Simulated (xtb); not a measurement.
xtb input (GFN2-xTB):

```bash
xtb mol.xyz --gfn 2 --sp --chrg 1 --uhf 1
```
mol.xyz:
```
5

Si    -0.01824759    -0.65801825    -0.13832480
Cl     1.73500648     0.30479456     0.08769235
Cl    -1.71425309     0.41438693     0.02137670
H     -0.06689696    -1.33025857     1.28112723
H     -0.03044434    -1.68357129    -1.19875385
```

Output:

```
           -------------------------------------------------
          |                Calculation Setup                |
           -------------------------------------------------

           -------------------------------------------------
          |                 G F N 2 - x T B                 |
           -------------------------------------------------

        Reference                      10.1021/acs.jctc.8b01176
      * Hamiltonian:
        H0-scaling (s, p, d)           1.850000    2.230000    2.230000
        zeta-weighting                 0.500000
      * Dispersion:
        s8                             2.700000
        a1                             0.520000
        a2                             5.000000
        s9                             5.000000
      * Repulsion:
        kExp                           1.500000    1.000000
        rExp                           1.000000
      * Coulomb:
        alpha                          2.000000
        third order                    shell-resolved
        anisotropic                    true
        a3                             3.000000
        a5                             4.000000
        cn-shift                       1.200000
        cn-exp                         4.000000
        max-rad                        5.000000

          ...................................................
          :                      SETUP                      :
          :.................................................:
          :  # basis functions                  32          :
          :  # atomic orbitals                  29          :
          :  # shells                           11          :
          :  # electrons                        19          :
          :  max. iterations                   250          :
          :  Hamiltonian                  GFN2-xTB          :
          :  restarted?                      false          :
          :  GBSA solvation                  false          :
          :  PC potential                    false          :
          :  electronic temp.          300.0000000     K    :
          :  accuracy                    1.0000000          :
          :  -> integral cutoff          0.2500000E+02      :
          :  -> integral neglect         0.1000000E-07      :
          :  -> SCF convergence          0.1000000E-05 Eh   :
          :  -> wf. convergence          0.1000000E-03 e    :
          :  Broyden damping             0.4000000          :
          :  net charge                          1          :
          :  unpaired electrons                  1          :
          ...................................................

 iter      E             dE          RMSdq      gap      omega  full diag
   1    -11.4035945 -0.114036E+02  0.636E+00    5.80       0.0  T
   2    -11.4243748 -0.207802E-01  0.361E+00    5.23       1.0  T
   3    -11.4231344  0.124040E-02  0.154E+00    5.41       1.0  T
   4    -11.4249826 -0.184817E-02  0.112E+00    5.08       1.0  T
   5    -11.4287656 -0.378308E-02  0.510E-01    5.25       1.0  T
   6    -11.4287774 -0.117255E-04  0.287E-01    5.21       1.0  T
   7    -11.4287147  0.626693E-04  0.300E-01    5.28       1.0  T
   8    -11.4288365 -0.121791E-03  0.193E-01    5.20       1.0  T
   9    -11.4289522 -0.115736E-03  0.981E-02    5.22       1.0  T
  10    -11.4289847 -0.325278E-04  0.111E-02    5.23       4.0  T
  11    -11.4289850 -0.237976E-06  0.488E-03    5.23       9.2  T
  12    -11.4289850 -0.354590E-07  0.160E-03    5.23      27.9  T
  13    -11.4289850  0.425069E-07  0.354E-03    5.23      12.6  T
  14    -11.4289850 -0.409812E-07  0.144E-03    5.23      31.0  T
  15    -11.4289850 -0.399357E-08  0.101E-03    5.23      44.3  T
  16    -11.4289850 -0.383388E-08  0.109E-04    5.23     411.8  T
  17    -11.4289850 -0.397282E-10  0.468E-05    5.23     955.1  T

   *** convergence criteria satisfied after 17 iterations ***

         #    Occupation            Energy/Eh            Energy/eV
      -------------------------------------------------------------
         1        2.0000           -1.2714756             -34.5986
       ...           ...                  ...                  ...
         4        2.0000           -0.6946724             -18.9030
         5        2.0000           -0.6895848             -18.7646
         6        2.0000           -0.6848526             -18.6358
         7        2.0000           -0.6603685             -17.9695
         8        1.9999           -0.6527076             -17.7611
         9        1.9999           -0.6519961             -17.7417
        10        1.0002           -0.6354484             -17.2914 (HOMO)
        11                         -0.4431702             -12.0593 (LUMO)
        12                         -0.4030539             -10.9677
        13                         -0.3794377             -10.3250
        14                         -0.3053731              -8.3096
        15                         -0.2763521              -7.5199
       ...                                ...                  ...
        29                          0.5090931              13.8531
      -------------------------------------------------------------
                  HL-Gap            0.1922782 Eh            5.2322 eV
             Fermi-level           -0.5914238 Eh          -16.0935 eV

 SCC (total)                   0 d,  0 h,  0 min,  0.006 sec
 SCC setup                      ...        0 min,  0.000 sec (  2.011%)
 Dispersion                     ...        0 min,  0.000 sec (  0.599%)
 classical contributions        ...        0 min,  0.000 sec (  0.385%)
 integral evaluation            ...        0 min,  0.001 sec ( 13.817%)
 iterations                     ...        0 min,  0.004 sec ( 61.994%)
 molecular gradient             ...        0 min,  0.001 sec ( 19.301%)
 printout                       ...        0 min,  0.000 sec (  1.611%)

         :::::::::::::::::::::::::::::::::::::::::::::::::::::
         ::                     SUMMARY                     ::
         :::::::::::::::::::::::::::::::::::::::::::::::::::::
         :: total energy             -11.402660840724 Eh    ::
         :: gradient norm              0.019059933449 Eh/a0 ::
         :: HOMO-LUMO gap              5.232156224657 eV    ::
         ::.................................................::
         :: SCC energy               -11.428984459970 Eh    ::
         :: -> isotropic ES            0.126403423896 Eh    ::
         :: -> anisotropic ES         -0.014655421581 Eh    ::
         :: -> anisotropic XC         -0.004062393883 Eh    ::
         :: -> dispersion             -0.002590330643 Eh    ::
         :: repulsion energy           0.026323619246 Eh    ::
         :: add. restraining           0.000000000000 Eh    ::
         :: total charge               1.000000000002 e     ::
         :::::::::::::::::::::::::::::::::::::::::::::::::::::

           -------------------------------------------------
          |                Property Printout                |
           -------------------------------------------------

    * Orbital Energies and Occupations

         #    Occupation            Energy/Eh            Energy/eV
      -------------------------------------------------------------
         1        2.0000           -1.2714756             -34.5986
         2        2.0000           -1.2501704             -34.0189
         3        2.0000           -0.9259938             -25.1976
         4        2.0000           -0.6946724             -18.9030
         5        2.0000           -0.6895848             -18.7646
         6        2.0000           -0.6848526             -18.6358
         7        2.0000           -0.6603685             -17.9695
Note: The following floating-point exceptions are signalling: IEEE_UNDERFLOW_FLAG IEEE_DENORMAL
normal termination of xtb
         8        1.9999           -0.6527076             -17.7611
         9        1.9999           -0.6519961             -17.7417
        10        1.0002           -0.6354484             -17.2914 (HOMO)
        11                         -0.4431702             -12.0593 (LUMO)
        12                         -0.4030539             -10.9677
        13                         -0.3794377             -10.3250
        14                         -0.3053731              -8.3096
        15                         -0.2763521              -7.5199
        16                         -0.2406256              -6.5478
        17                         -0.2080410              -5.6611
        18                         -0.2028722              -5.5204
        19                         -0.2027907              -5.5182
        20                         -0.2026389              -5.5141
        21                         -0.2019789              -5.4961
       ...                                ...                  ...
        29                          0.5090931              13.8531
      -------------------------------------------------------------
                  HL-Gap            0.1922782 Eh            5.2322 eV
             Fermi-level           -0.5914238 Eh          -16.0935 eV

     #   Z          covCN         q      C6AA      α(0)
     1  14 Si       3.387     0.505   107.936    20.519
     2  17 Cl       0.805     0.099    96.171    15.002
     3  17 Cl       0.805     0.099    96.171    15.002
     4   1 H        0.864     0.175     1.245     1.747
     5   1 H        0.915     0.123     1.592     1.974

 Mol. C6AA /au·bohr⁶  :       1034.625558
 Mol. C8AA /au·bohr⁸  :      48925.171290
 Mol. α(0) /au        :         54.243679

Wiberg/Mayer (AO) data.
largest (>0.10) Wiberg bond orders for each atom

 ---------------------------------------------------------------------------
     #   Z sym  total        # sym  WBO       # sym  WBO       # sym  WBO
 ---------------------------------------------------------------------------
     1  14 Si   4.026 --     2 Cl   1.299     3 Cl   1.299     5 H    0.794
                             4 H    0.634
     2  17 Cl   1.662 --     1 Si   1.299     3 Cl   0.167     4 H    0.115
     3  17 Cl   1.662 --     1 Si   1.299     2 Cl   0.167     4 H    0.115
     4   1 H    0.889 --     1 Si   0.634     3 Cl   0.115     2 Cl   0.115
     5   1 H    0.979 --     1 Si   0.794
 ---------------------------------------------------------------------------

Topologies differ in total number of bonds
Writing topology from bond orders to xtbtopo.mol

molecular dipole:
                 x           y           z       tot (Debye)
 q only:       -0.043      -1.323       0.033
   full:       -0.026      -0.844      -0.058       2.151
molecular quadrupole (traceless):
                xx          xy          yy          xz          yz          zz
 q only:       -0.350       0.053       1.322       0.012      -0.002      -0.972
  q+dip:        2.427      -0.099      -0.424       0.099       0.433      -2.003
   full:        2.189      -0.072      -0.359       0.063      -0.448      -1.830

           -------------------------------------------------
          | TOTAL ENERGY              -11.402660840724 Eh   |
          | GRADIENT NORM               0.019059933449 Eh/α |
          | HOMO-LUMO GAP               5.232156224657 eV   |
           -------------------------------------------------

------------------------------------------------------------------------
------------------------------------------------------------------------
 total:
 SCF:
```
